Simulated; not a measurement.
Starting geometry of a relaxation: Cl4HSi2 (intended: SMILES Cl[SiH][Si](Cl)(Cl)Cl), all coordinates scaled by 0.88.

```xyz
7

Cl     2.2589    -1.0854    -0.0430
Si     1.1024     0.1266    -0.6296
Si    -0.7596    -0.0596     0.1426
Cl    -0.9789    -0.4727     1.8744
Cl    -1.6809    -1.2970    -0.7661
Cl    -1.5911     1.5056    -0.1151
H      1.6492     1.2824    -0.4631
```
Charge 0, spin multiplicity 2.

**Question.** Does this structure survive relaxation with PBE0/def2-TZVP, unrestricted, and what comes out?

**Answer.** After 12 energy evaluations the energy has fallen by 125.7 kcal/mol and the intended bonds are there. The end point (C1): minimum.

Final geometry:
```xyz
7

Cl     2.4104    -1.3975    -0.2971
Si     1.2583     0.2466    -0.7169
Si    -0.8990    -0.0294     0.1240
Cl    -0.9567    -0.3434     2.1404
Cl    -1.8042    -1.6076    -0.7934
Cl    -1.9357     1.6785    -0.3005
H      1.9270     1.4528    -0.1565
```

At the end point <S²> = 0.75. Bonds are judged by distance (1.2 times the sum of covalent radii, 1.32 for bridging hydrogen, 1.5 where pieces are held stiffly; atoms across a flat four-ring of two O, N, S or halogen bridges, and doubly bridged s-block atoms, are not joined).
